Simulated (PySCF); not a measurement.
## Ionisation energy of Pu⁷⁹⁺ by level of theory

Pu⁷⁹⁺ [Ne] 3s2 3p3 (4S) → Pu⁸⁰⁺ [Ne] 3s2 3p2 (3P), as a difference of total energies. All numbers are calculated (PySCF 2.14, the spin-free X2C one-electron Hamiltonian (Gaussian nucleus), in an even-tempered Gaussian basis (16 s from 29 bohr⁻², ratio 2.5; 13 p from 37 bohr⁻², ratio 2.5; 4 d from 140 bohr⁻², ratio 2.7; 4 f from 210 bohr⁻², ratio 2.7)). Correlated levels: outer shells: 1s2 frozen; virtual orbitals above 40 to 60 times the deepest correlated orbital energy dropped. The calculations carry no spin-orbit coupling.

```json
{"method": "UHF", "ionisation energy (eV)": "11102.5"}
{"method": "MP2 (outer shells)", "ionisation energy (eV)": "11103.4"}
{"method": "SCS-MP2 (outer shells)", "ionisation energy (eV)": "11103.1"}
{"method": "CCSD (outer shells)", "ionisation energy (eV)": "11103.4"}
{"method": "CCSD(T) (outer shells)", "ionisation energy (eV)": "11103.4"}
```

Spin-orbit coupling is strong in these open shells (close to jj coupling). The scalar numbers leave it out and a first-order estimate fails, so it can dominate the gap to the real levels.

The ground level that NIST lists for one species does not belong to the high-spin term computed here, so part of any gap is the choice of state.

Breit and QED terms and the two-electron picture change are absent.

For comparison: 10730 ± 140 eV (theoretical estimate listed by NIST; NIST Atomic Spectra Database, ionization energies).
